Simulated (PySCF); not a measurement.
# Electronic absorption of C4H11NOSi

C4H11NOSi.
Bonds: C1–N2 (double), N2–Si3, Si3–O4, O4–C5, C5–C6, C5–C7. Hydrogens: H8, H9 on C1; H10, H11 on Si3; H12 on C5; H13, H14, H15 on C6; H16, H17, H18 on C7.

Computed, not measured: PySCF, TDDFT PBE0/def2-SVPD, vertical, gas phase, core orbitals frozen in the response. Isolated species at its GFN2-xTB geometry (one conformer only). Torsions of this conformer, `[CH2:1]=[N:2][SiH2:3][O:4][CH:5]([CH3:6])[CH3:7]`: C1–N2–Si3–O4 128°, N2–Si3–O4–C5 62°, Si3–O4–C5–C6 -84°.

Task: What does the calculation give for the low-lying excited states?

Result: 

```
state  E (eV)  E (kJ/mol)  λ (nm)       f  |μ| (D)  main configurations (H = HOMO, L = LUMO)
   S1    4.00         386   310.2  0.0004     0.17                                 H→L (99%)
   S2    6.11         589   203.0  0.0022     0.30                               H-1→L (98%)
   S3    6.43         620   192.9  0.0057     0.49                               H→L+1 (90%)
   S4    6.55         632   189.2   0.076     1.74                               H-2→L (90%)
   S5    6.85         661   181.0   0.023     0.95                  H→L+2 (73%), H→L+3 (24%)
   S6    7.33         707   169.1  0.0044     0.40                  H-3→L (58%), H→L+3 (18%)
   S7    7.41         715   167.4   0.099     1.88     H→L+3 (38%), H-3→L (32%), H→L+2 (14%)
   S8    7.59         733   163.3   0.028     0.99                   H→L+5 (80%), H→L+3 (9%)
```

Triplets, Tamm–Dancoff:

```tsv
state	E (eV)	λ (nm)	main configurations (H = HOMO, L = LUMO)
T1	3.36	368.6	H→L (97%)
T2	5.05	245.4	H-5→L (39%), H-3→L (27%), H-2→L (24%)
T3	5.98	207.4	H-1→L (94%)
```

The lowest singlet comes at 310 nm (386 kJ/mol) in the ultraviolet; it is dark (f under 0.0005); its leading configuration is HOMO→LUMO (99%). The most intense listed level is S7 at 7.41 eV (167 nm, f = 0.099), 3.41 eV above S1. Löwdin shares by element: HOMO nitrogen 55%, carbon 16% or more, silicon 9%, hydrogen 6% or more; LUMO carbon 41% or more, nitrogen 34%, hydrogen 13% or more. Weighted by f, the mean energy of these states is 7.06 eV. Orbital energies (eV): HOMO-3 -9.31, HOMO-2 -8.45, HOMO-1 -8.16, HOMO -7.04, LUMO -0.95, LUMO+1 0.70, LUMO+2 0.87. The listed states span 3.60 eV, and the widest gap between neighbours is 2.11 eV (S1 to S2). Only the lowest 8 singlets were computed, as vertical energies without vibronic structure.

Cost: the TDDFT PBE0/def2-SVPD run behind this (18 atoms in its input) took 99 s of wall time on one thread of Arm Neoverse N1, with a peak memory of 0.88 GiB. The host was shared, so the time is rough.
